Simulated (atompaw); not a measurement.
Cutoff test, La (Z = 57), PAW (atompaw)

La (Z = 57), PAW, made with atompaw 4.2.0.5 (PBE, scalar-relativistic). Core [Kr] 4d10, reference 4f0 5s2 5p6 5d1 6s2 6p0. Waves: 5s (bound): rc 2.30 bohr; 6s (bound): rc 2.60 bohr; 5p (bound): rc 2.25 bohr; 6p (bound, empty): rc 3.00 bohr; 5d (bound): rc 3.00 bohr; 5d channel at 4.1 Ry: rc 3.00 bohr; 4f (bound, empty): rc 1.85 bohr; 4f channel at 2.6 Ry: rc 1.85 bohr. Local part: bessel scheme, radius 3.00 bohr. Core correction: smooth core density matched at 1.95 bohr. Augmentation charge: sinc compensation charge, radius 2.40 bohr; PAW radius 3.00 bohr; waves and projectors: modrrkj vanderbiltortho.

The pseudo-atom Hamiltonian at the reference potential is diagonalised in spherical Bessel functions j_l(qr) that vanish at 20 bohr, with q² up to the cutoff. All-electron valence levels (Ry): 5s -2.8609, 6s -0.2704, 5p -1.6464, 6p -0.0994, 5d -0.2271, 4f -0.3193.

Problem. How do the lowest levels (Ry) of each channel move with the cutoff, and are there ghosts?

Solution.

| cutoff (Ry) | s #1 | s #2 | p #1 | p #2 | p #3 | d #1 | d #2 | f #1 | Σ f·Δε (mRy) |
| --- | --- | --- | --- | --- | --- | --- | --- | --- | --- |
| 8 | -2.8600 | -0.2703 | -1.6187 | -0.0986 | 0.0447 | -0.2260 | 0.0393 | 0.0888 | 169.3 |
| 10 | -2.8601 | -0.2704 | -1.6419 | -0.0993 | 0.0445 | -0.2268 | 0.0391 | 0.0888 | 29.3 |
| 12 | -2.8604 | -0.2704 | -1.6457 | -0.0993 | 0.0445 | -0.2268 | 0.0391 | 0.0887 | 5.6 |
| 15 | -2.8607 | -0.2704 | -1.6459 | -0.0993 | 0.0445 | -0.2270 | 0.0391 | 0.0880 | 3.4 |
| 18 | -2.8608 | -0.2704 | -1.6461 | -0.0993 | 0.0445 | -0.2271 | 0.0391 | 0.0024 | 1.9 |
| 21 | -2.8608 | -0.2705 | -1.6463 | -0.0993 | 0.0445 | -0.2271 | 0.0391 | -0.1631 | 0.7 |
| 25 | -2.8609 | -0.2705 | -1.6464 | -0.0993 | 0.0445 | -0.2271 | 0.0391 | -0.2796 | 0.3 |
| 30 | -2.8609 | -0.2705 | -1.6464 | -0.0993 | 0.0445 | -0.2271 | 0.0391 | -0.3126 | 0.1 |
| 400 | -2.8609 | -0.2705 | -1.6464 | -0.0993 | 0.0445 | -0.2271 | 0.0391 | -0.3194 | 0.0 |

Result: no extra level below or beside the all-electron valence levels (s, p, d, f tested); 10 mRy is reached at 12 Ry and 1 mRy at 21 Ry.

The cutoffs count occupied waves only; the empty 4f level needs 30 Ry at the loose tolerance.

The atompaw run behind this took 28 s of wall time on one thread (processor not recorded).
